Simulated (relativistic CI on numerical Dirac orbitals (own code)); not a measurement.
Method of calculation: Dirac-Coulomb-Breit CI, orbitals from a KLI potential per configuration, model QED (radiative potential, 1s self-energy scaled to tabulated hydrogen-like ionisation energies), unscaled Slater integrals (own radial code, finite nucleus).

CI space (outside the closed core [Ne]): 3s, 3p, 3d, 4s, 4p, 4d, 4f, 5s, 5p, 5d, 5f, 5g, 6s, 6p, 6d, 7s, 7p. Levels of other configurations are missing.

At this charge energies of transitions that change n are usually good to better than 1 %, and those within a shell (Δn = 0) to a few per cent.

Outline of the computed level scheme of Rf XCIV. Lowest level of each configuration: 3s 2S_1/2 at 0.0 eV; 3p 2P°_1/2 at 280.3 eV; 3d 2D_3/2 at 2604.5 eV; 4s 2S_1/2 at 7738.4 eV; 4p 2P°_1/2 at 7851.7 eV; 4d 2D_3/2 at 8791.9 eV; 4f 2F°_5/2 at 9015.7 eV; 5s 2S_1/2 at 11130.0 eV; 5p 2P°_1/2 at 11185.9 eV.

Some strong electric-dipole decays among the lowest 15 levels: 4f 2F°_7/2 → 3d 2D_5/2 (1.1e+15 s⁻¹); 4f 2F°_5/2 → 3d 2D_3/2 (1.1e+15 s⁻¹); 4d 2D_5/2 → 3p 2P°_3/2 (5.3e+14 s⁻¹); 4p 2P°_1/2 → 3s 2S_1/2 (3.7e+14 s⁻¹); 4d 2D_3/2 → 3p 2P°_1/2 (3.3e+14 s⁻¹); 4s 2S_1/2 → 3p 2P°_3/2 (3.3e+14 s⁻¹); 5p 2P°_1/2 → 3s 2S_1/2 (1.9e+14 s⁻¹); 5s 2S_1/2 → 3p 2P°_3/2 (1.4e+14 s⁻¹).

The run behind this took 0.85 s of wall time on one thread (processor not recorded).
